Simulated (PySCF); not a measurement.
What settings do to a single point of Er(SH)3

The sound run of Er(SH)3 (singlet in the valence; each metal's 4f electrons, 11 of them, lie in its core potential, out of spins and levels) uses PySCF 2.14.0, RKS B3LYP, Er lcecp-1-SVP with ECP57, S def2-SVP, H def2-SVP; non-relativistic Hamiltonian with scalar-relativistic core potentials where named; density fitting; no spin-orbit coupling, grid (50, 194), threshold 1e-8 Eh and 55 cycles, at the relaxed geometry:

```xyz
7

Er    0.0000    0.0000    0.8915
S     2.5331    0.4304    0.9157
H     2.8613   -0.8869    0.9041
S    -1.6393    1.9786    0.9157
H    -0.6626    2.9214    0.9041
S    -0.8938   -2.4090    0.9157
H    -2.1987   -2.0345    0.9041
```

There Er1 has a Mulliken charge of 0.74 e and the dipole about the centre of mass is 0.16 D. Each run below changes one thing and starts from free metal ions and neutral atoms unless it says otherwise; with 55 cycles, smearing, a level shift and second-order steps follow where DIIS fails, and their cycles count. Energy shifts count from the sound run. On f atoms grids over 110 angular points are at least (60, 302).

```tsv
change	outcome	cycles	energy shift (eV)	largest force component (eV/Å)	charge on Er1 (e)	dipole about the centre of mass (D)
cycle limit 5	not converged	5	–	–	–	–
```

One further run converged with energy shift (eV) 0.38, largest force component (eV/Å) 1.70, charge on Er1 (e) 0.81, dipole about the centre of mass (D) 0.16. Which change was it?
A. all coordinates × 1.05
B. grid (40, 110)
C. start from a density of up to 30 smeared cycles (not counted)

A.

And the other changes listed?


```csv
change,outcome,cycles,energy shift (eV),largest force component (eV/Å),charge on Er1 (e),dipole about the centre of mass (D)
start from a density of up to 30 smeared cycles (not counted),converged,7,0.0000,0.01,0.74,0.16
"grid (40, 110)",converged,9,0.0263,0.07,0.74,0.16
```

Forces carry noise of the integration grid, about 0.01 to 0.03 eV/Å.

An lcecp potential fixes the number of 4f electrons, so in runs with it no electron can move into or out of that shell.

Time and hardware: 6 timed runs behind this (inputs of 7 atoms; 1 unconverged or failed) lasted 2.4 s to 4.6 min of wall time each (median 8.3 s), on 2 threads of Intel Xeon Platinum 8259CL (Skylake/Cascade Lake). The hosts were shared, so the times are rough.
